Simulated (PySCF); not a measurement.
Caution: the restricted solution is unstable towards spin-unrestricted or complex orbitals, so a lower solution exists and this singlet may not be the ground state.  The multiplicity was assumed; other spin states weren't computed. def2 core potentials replace the inner electrons of Mo.

Delta-SCF ions had no search for a lower state. 

Cartesian coordinates (Å):
```xyz
14

Mo     0.0010    -0.0009     1.0010
Mo    -0.0010     0.0009    -1.0010
N      2.0986    -0.0019     1.1408
N      2.0963     0.0001    -1.1451
C      2.7831    -0.0012    -0.0029
H      3.8869    -0.0016    -0.0040
H      2.6981    -0.0030     1.9644
H      2.6940     0.0006    -1.9699
N     -2.0963    -0.0001     1.1451
N     -2.0986     0.0020    -1.1408
C     -2.7831     0.0012     0.0029
H     -3.8869     0.0018     0.0040
H     -2.6940    -0.0006     1.9699
H     -2.6980     0.0029    -1.9644
```
Charge 0, multiplicity 1.

Task: Estimate the HOMO, LUMO, total energy, vertical ionisation energy (Delta-SCF), HOMO–LUMO gap and dipole moment that TPSSh-D3(BJ)/def2-TZVP // r2SCAN-D4/def2-SVP run with PySCF 2.14.0 returns for this input.

Result: 
```
Item                                           Value
--------------------------------------  ------------
HOMO                                        -3.81 eV
LUMO                                        -1.50 eV
total energy                            -435.4732 Ha
vertical ionisation energy (Delta-SCF)       5.88 eV
HOMO–LUMO gap                                2.31 eV
dipole moment                                 0.00 D
```
